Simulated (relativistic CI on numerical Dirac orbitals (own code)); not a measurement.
## Energy levels of Rf23+

These numbers are calculated, not measured: Dirac-Coulomb-Breit CI, orbitals from a KLI potential per configuration, a model potential for QED, unscaled Slater integrals (own radial code, finite nucleus).

Configuration list (outside the closed core [Xe] 4f14): 5d¹⁰5f6s², 5d¹⁰5f²6s, 5d¹⁰5f6s6p, 5d¹⁰6s²6p, 5d¹⁰5f6s6d, 5d¹⁰6s6p², 5d¹⁰6s²5g, 5d⁹5f²6s², 5d¹⁰5f²6d, 5d¹⁰5f6s6f, 5d¹⁰6s²6d, 5d¹⁰5f³, 5d⁹5f⁴. Double excitations out of closed p, d and f shells are left out; levels of such configurations are missing from the list, as are those of other unlisted configurations, and high levels can miss mixing partners.

The lowest level is 5d¹⁰5f6s² ²F°5/2, with 99 % of that term; Hund's rules for 5d¹⁰5f6s² give ²F° with J = 5/2, in agreement.

| No. | Configuration | Term | J | E (cm⁻¹) | % | Next component (%) | Lifetime (s) | jj configuration (%) |
| --- | --- | --- | --- | --- | --- | --- | --- | --- |
| 1 | 5d¹⁰5f6s² | ²F° | 5/2 | 0.0 | 99 | 1 5d¹⁰5f³ ²F° |  | 5f5/2 (99) |
| 2 | 5d¹⁰5f6s² | ²F° | 7/2 | 37526.5 | 99 | 1 5d¹⁰5f³ ²F° | 1.64e-03 | 5f7/2 (99) |
| 3 | 5d¹⁰5f²6s | ⁴H | 7/2 | 44350.2 | 87 | 12 ²G | 7.81e-04 | 5f5/2^2 6s (97) |
| 4 | 5d¹⁰5f²6s | ⁴H | 9/2 | 52428.9 | 57 | 24 ²H | 2.29e-03 | 5f5/2^2 6s (92) |
| 5 | 5d¹⁰5f²6s | ⁴F | 3/2 | 58562.2 | 82 | 17 ²D | 1.38e-05 | 5f5/2^2 6s (91) |
| 6 | 5d¹⁰5f²6s | ⁴F | 5/2 | 64934.0 | 60 | 20 ²D | 1.41e-05 | 5f5/2^2 6s (87) |
| 7 | 5d¹⁰5f²6s | ⁴H | 11/2 | 81602.6 | 90 | 9 ²H | 1.33e-03 | 5f5/2 5f7/2 6s (96) |
| 8 | 5d¹⁰5f²6s | ⁴H | 9/2 | 85640.0 | 37 | 26 ²G | 2.92e-05 | 5f5/2 5f7/2 6s (94) |
| 9 | 5d¹⁰5f²6s | ⁴F | 7/2 | 87181.9 | 85 | 11 ²G | 3.20e-05 | 5f5/2 5f7/2 6s (99) |
| 10 | 5d¹⁰5f²6s | ²H | 9/2 | 94917.2 | 58 | 27 ⁴F | 2.96e-05 | 5f5/2 5f7/2 6s (96) |
| 11 | 5d¹⁰5f²6s | ²F | 5/2 | 97690.0 | 44 | 37 ⁴F | 5.00e-06 | 5f5/2 5f7/2 6s (88) |
| 12 | 5d¹⁰5f²6s | ²G | 7/2 | 98844.7 | 51 | 33 ²F | 1.07e-05 | 5f5/2 5f7/2 6s (94) |
| 13 | 5d¹⁰5f²6s | ⁴P | 1/2 | 99975.3 | 78 | 15 ²S | 1.75e-01 | 5f5/2^2 6s (83) |
| 14 | 5d¹⁰5f²6s | ⁴H | 13/2 | 102780.2 | 79 | 21 ²I | 4.55e-03 | 5f5/2 5f7/2 6s (58) |
| 15 | 5d¹⁰5f²6s | ⁴P | 5/2 | 113894.4 | 49 | 32 ²F | 3.40e-05 | 5f5/2 5f7/2 6s (99) |
| 16 | 5d¹⁰5f²6s | ⁴P | 3/2 | 114201.6 | 61 | 25 ²D | 6.08e-06 | 5f5/2 5f7/2 6s (92) |
| 17 | 5d¹⁰5f²6s | ²I | 11/2 | 115843.7 | 50 | 47 ²H | 7.08e-03 | 5f5/2 5f7/2 6s (88) |
| 18 | 5d¹⁰5f³ | ⁴I° | 9/2 | 117328.2 | 70 | 25 ²H° | 1.50e-03 | 5f5/2^3 (93) |
| 19 | 5d¹⁰5f²6s | ⁴P | 3/2 | 123859.5 | 35 | 29 ²D | 3.37e-06 | 5f5/2 5f7/2 6s (85) |
| 20 | 5d¹⁰5f²6s | ²G | 9/2 | 127891.0 | 47 | 47 ⁴F | 6.29e-06 | 5f7/2^2 6s (98) |
| 21 | 5d¹⁰5f²6s | ²I | 13/2 | 134559.3 | 79 | 21 ⁴H | 1.08e-03 | 5f7/2^2 6s (58) |
| 22 | 5d¹⁰5f²6s | ²P | 1/2 | 135278.6 | 84 | 13 ⁴P | 2.29e-03 | 5f5/2 5f7/2 6s (91) |
| 23 | 5d¹⁰5f²6s | ²F | 7/2 | 139230.6 | 66 | 26 ²G | 1.12e-05 | 5f7/2^2 6s (95) |
| 24 | 5d¹⁰5f²6s | ²I | 11/2 | 141052.4 | 49 | 44 ²H | 7.47e-04 | 5f7/2^2 6s (84) |
| 25 | 5d¹⁰5f³ | ⁴F° | 3/2 | 142366.6 | 45 | 37 ²D° | 1.11e-04 | 5f5/2^3 (92) |
| 26 | 5d¹⁰5f³ | ⁴I° | 11/2 | 147416.0 | 91 | 9 ²H° | 5.40e-04 | 5f5/2^2 5f7/2 (97) |
| 27 | 5d¹⁰5f²6s | ²D | 5/2 | 151975.7 | 50 | 42 ⁴P | 2.15e-06 | 5f7/2^2 6s (99) |
| 28 | 5d¹⁰5f³ | ⁴G° | 5/2 | 156694.0 | 49 | 22 ²F° | 6.79e-05 | 5f5/2^3 (83) |
| 29 | 5d¹⁰5f³ | ²G° | 9/2 | 162358.5 | 35 | 24 ²H° | 1.05e-04 | 5f5/2^2 5f7/2 (91) |
| 30 | 5d¹⁰5f²6s | ²P | 3/2 | 163075.5 | 66 | 28 ²D | 7.57e-07 | 5f7/2^2 6s (86) |
| 31 | 5d¹⁰5f³ | ⁴I° | 13/2 | 166238.3 | 65 | 30 ²K° | 4.33e-04 | 5f5/2^2 5f7/2 (72) |
| 32 | 5d¹⁰5f³ | ⁴F° | 5/2 | 170216.3 | 61 | 24 ⁴G° | 8.19e-05 | 5f5/2^2 5f7/2 (94) |
| 33 | 5d¹⁰5f³ | ⁴S° | 3/2 | 170681.4 | 45 | 27 ²P° | 6.61e-05 | 5f5/2^2 5f7/2 (96) |
| 34 | 5d¹⁰5f³ | ²G° | 7/2 | 171843.0 | 51 | 31 ⁴F° | 7.62e-05 | 5f5/2^2 5f7/2 (97) |
| 35 | 5d¹⁰5f³ | ²K° | 15/2 | 179108.1 | 42 | 37 ⁴I° | 3.84e-04 | 5f5/2^2 5f7/2 (73) |
| 36 | 5d¹⁰5f³ | ⁴G° | 7/2 | 180991.0 | 65 | 24 ⁴F° | 6.41e-05 | 5f5/2^2 5f7/2 (90) |
| 37 | 5d¹⁰5f³ | ⁴D° | 1/2 | 190573.2 | 54 | 46 ²P° | 3.78e-05 | 5f5/2^2 5f7/2 (97) |
| 38 | 5d¹⁰5f³ | ²H° | 11/2 | 190744.8 | 43 | 31 ²I° | 2.92e-05 | 5f5/2^2 5f7/2 (80) |
| 39 | 5d¹⁰5f³ | ⁴D° | 3/2 | 191163.0 | 42 | 32 ²D° | 7.52e-05 | 5f5/2^2 5f7/2 (82) |
| 40 | 5d¹⁰5f³ | ⁴D° | 5/2 | 192172.6 | 41 | 37 ²D° | 5.33e-05 | 5f5/2^2 5f7/2 (90) |
| 41 | 5d¹⁰5f³ | ²K° | 13/2 | 192709.5 | 61 | 35 ⁴I° | 2.46e-04 | 5f5/2 5f7/2^2 (74) |
| 42 | 5d¹⁰5f³ | ⁴F° | 9/2 | 193488.5 | 40 | 24 ²H° | 6.32e-05 | 5f5/2^2 5f7/2 (50) |
| 43 | 5d¹⁰5f²6s | ²S | 1/2 | 200369.1 | 82 | 9 ⁴P | 2.36e-04 | 5f7/2^2 6s (92) |
| 44 | 5d¹⁰5f³ | ⁴G° | 9/2 | 203413.1 | 46 | 35 ²H° | 8.12e-05 | 5f5/2 5f7/2^2 (84) |
| 45 | 5d¹⁰5f³ | ²G° | 7/2 | 205104.9 | 46 | 42 ⁴F° | 3.03e-05 | 5f5/2 5f7/2^2 (96) |

Energies count from the lowest computed level; ° marks odd parity; lifetimes are radiative, by E1, M1, E2, M2, E3 decay to levels of this space only. Filled j subshells are mostly left out of the jj labels.

The mean weight of the leading LS term, summed over parents, in these 45 levels is 60 %, and that of the leading jj configuration (from the same eigenvectors) 88 %, so jj coupling describes them better and the LS labels are nominal.

At this charge transitions that keep the count of f electrons are usually good to a few per cent. Terms inside the open d or f shell come out 10 to 20 % too wide with unscaled integrals. Levels that differ in their count of f electrons can be misplaced by several ten thousand cm⁻¹, since the correlation energy of f electrons is missing or only estimated; rates across such gaps can be off by orders of magnitude.

LS names give the leading component of a level, which can be under half, so a name can repeat, a term be missing and a line seem to break the LS rules.

Run time: the calculation behind this took 1.3 s (wall time) on one thread of Intel Xeon 6975P-C (Granite Rapids). The host was shared, so the time is rough.
